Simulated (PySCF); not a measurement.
Geometry:
| atom | x (Å) | y (Å) | z (Å) |
| --- | --- | --- | --- |
| Al1 | 0.009 | 0.112 | -2.787 |
| Sb2 | 0.005 | -0.027 | -0.076 |
| C3 | 1.148 | 1.471 | 0.930 |
| C4 | -1.889 | 0.205 | 0.882 |
| C5 | 0.727 | -1.798 | 0.878 |
| H6 | 1.064 | 1.347 | 2.018 |
| H7 | 0.774 | 2.462 | 0.637 |
| H8 | 2.201 | 1.386 | 0.626 |
| H9 | -2.322 | 1.172 | 0.591 |
| H10 | -2.562 | -0.598 | 0.553 |
| H11 | -1.771 | 0.165 | 1.974 |
| H12 | 0.130 | -2.657 | 0.544 |
| H13 | 1.776 | -1.959 | 0.594 |
| H14 | 0.649 | -1.693 | 1.969 |
| F15 | 1.642 | -0.030 | -3.104 |
| F16 | -0.658 | 1.632 | -2.974 |
| F17 | -0.951 | -1.190 | -3.195 |

- shielding tensors at B3LYP/pcSseg-1 (pcSseg-2 on Al, def2-TZVP on Sb) (GIAO)
- coordinates at the PBE0-D3(BJ)/def2-SVP level
- run in PySCF 2.14.0 with density-fitted response routines
- one averaged value for each set of equivalent atoms, a single conformation, scalar relativity only through the core potential, isolated molecule

δ = σ(ref) − σ, references computed at the same level: 13C and 1H against TMS; [Al(H2O)6]3+ for 27Al; 19F vs CFCl3.

```json
{"atoms": "H6/H7/H8/H9/H10/H11/H12/H13/H14", "nucleus": "1H", "count": "9", "δ (ppm)": "0.84"}
{"atoms": "Al1", "nucleus": "27Al", "count": "1", "δ (ppm)": "71.8"}
{"atoms": "C3/C4/C5", "nucleus": "13C", "count": "3", "δ (ppm)": "?"}
{"atoms": "F15/F16/F17", "nucleus": "19F", "count": "3", "δ (ppm)": "?"}
```

Fill in the missing shifts.

## Answers


- C3/C4/C5: 2.5 ppm, carbon bonded to Sb, 3 H
- F15/F16/F17: -177.3 ppm, fluorine bonded to Al

Sb is described by an effective core potential, so it has no shielding of its own here; spin–orbit effects on the atoms bonded to it, which can be large, are absent, and the values of these neighbours are rough. Shifts are as computed, not scaled to solution data. Of 1211 compounds with measured shifts, 218 miss one by over three times the rms of a fit or turn the order of signals round; such compounds aren't used in these exercises. Unscaled 19F shifts against computed CFCl3 carry errors that often reach 10 to 50 ppm.

Run time: the PySCF run behind this (17 atoms in its input) took 49 s of wall time on one thread of Arm Neoverse V2, with a peak memory of 1.3 GiB. The host was shared with other jobs, which can slow a run.
